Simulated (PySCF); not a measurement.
Compound: C7H13FO2.
Geometry (PBE0-D3(BJ)/def2-SVP, Å), atoms numbered from 1 in this order:
```xyz
23
C7H13FO2 angstrom
C     -2.0735   -1.2091    0.3144
O     -1.6532   -0.1534   -0.4951
C     -0.5971    0.6054    0.0488
O     -0.5128    1.7890   -0.6552
C     -1.6411    2.6119   -0.5313
C      0.7137   -0.1212   -0.0952
C      1.1979   -0.3167   -1.4959
C      1.3636   -0.5865    0.9771
C      2.6492   -1.3465    1.0163
F      0.8507   -0.3784    2.2077
H     -1.2770   -1.9624    0.4678
H     -2.9226   -1.6945   -0.1860
H     -2.4029   -0.8580    1.3120
H     -0.8179    0.8004    1.1207
H     -1.8347    2.8704    0.5280
H     -1.4344    3.5365   -1.0867
H     -2.5433    2.1322   -0.9436
H      0.3836   -0.7300   -2.1112
H      2.0612   -0.9921   -1.5591
H      1.4730    0.6518   -1.9418
H      3.4739   -0.7734    0.5665
H      2.9102   -1.5629    2.0602
H      2.5749   -2.3026    0.4755
```

Level: PBE0/pcSseg-1 in PySCF, non-relativistic, on one gas-phase PBE0-D3(BJ)/def2-SVP geometry that isn't relaxed in the solvent. The solvent is an IEF-PCM continuum (cavity from Bondi-type radii × 1.2). Specific hydrogen bonds and non-electrostatic terms are outside this model.

Gas phase at PBE0/pcSseg-1: HOMO -6.81 eV, LUMO 0.48 eV, dipole 1.12 D.

Task: What does the continuum do to the energy, the frontier levels and the dipole at PBE0/pcSseg-1 in cyclohexane and acetonitrile?

Result: 
```json
{"solvent": "cyclohexane", "ε": "2.017", "E(solvent) − E(gas) (kcal/mol)": "-1.96", "polarisation term (kcal/mol)": "-2.06", "distortion of the solute (kcal/mol)": "0.10", "HOMO (eV)": "-6.81", "LUMO (eV)": "0.49", "dipole (D)": "1.28"}
{"solvent": "acetonitrile", "ε": "35.69", "E(solvent) − E(gas) (kcal/mol)": "-5.10", "polarisation term (kcal/mol)": "-5.83", "distortion of the solute (kcal/mol)": "0.73", "HOMO (eV)": "-6.87", "LUMO (eV)": "0.47", "dipole (D)": "1.61"}
```

The polarisation term is half the interaction of the solute with the surface charges that it induces; the rest is the cost of distorting the solute's density. The sum is the electrostatic part of solvation alone. From cyclohexane to acetonitrile the lowering changes by a factor 2.60, Onsager's factor (ε − 1)/(2ε + 1) by 2.37 and ε itself by 17.7.

Task: Which radius a makes the point-dipole formula ΔE = −[(ε − 1)/(2ε + 1)]·μ²/a³ give the value in acetonitrile, with the gas-phase dipole?

Result: μ = 0.440 au and |ΔE| = 0.00812 Eh give a = 1.19 Å; the farthest nucleus lies 3.97 Å from the centroid of the nuclei, so such a sphere wouldn't even hold the nuclei. The formula assumes a rigid point dipole at the centre of a sphere.

Task: Give the dipole vector in the frame of the coordinates (D, pointing from negative to positive charge), gas and acetonitrile.

Result: Gas (0.28, -1.02, 0.36), solvent (0.44, -1.39, 0.68). Its length changes by +44 % and its direction by 7°.

Task: Which Hirshfeld charges (PBE0/pcSseg-1) respond most in acetonitrile (means over atoms taken as equivalent)?

Result: 
| atoms | environment | gas (e) | solvent (e) | change |
| --- | --- | --- | --- | --- |
| O2/O4 | ether oxygen | -0.135 | -0.148 | -0.013 |
| C6 | fully substituted alkene carbon | -0.040 | -0.047 | -0.007 |
| F10 | vinyl fluorine | -0.081 | -0.088 | -0.007 |
| H21/H22/H23 | methyl hydrogen | +0.052 | +0.058 | +0.006 |
| H14 | methine hydrogen | +0.018 | +0.023 | +0.005 |
| H11 (×6) | methyl hydrogen | +0.038 | +0.042 | +0.004 |

Task: How do the nuclear quadrupole coupling constants eQVzz/h respond in acetonitrile?

Result: 
```csv
nucleus,Q (barn),gas (MHz),solvent (MHz),η gas,η solvent
17O at O2,-0.0256,11.71,11.62,1.00,0.99
17O at O4,-0.0256,-11.95,-11.76,0.91,0.91
```

Time: 69 s; peak memory 1.3 GiB. Hardware: one thread of an Arm Neoverse V1, shared host. This is the whole shielding run at PBE0/pcSseg-1 in acetonitrile, SCF included.
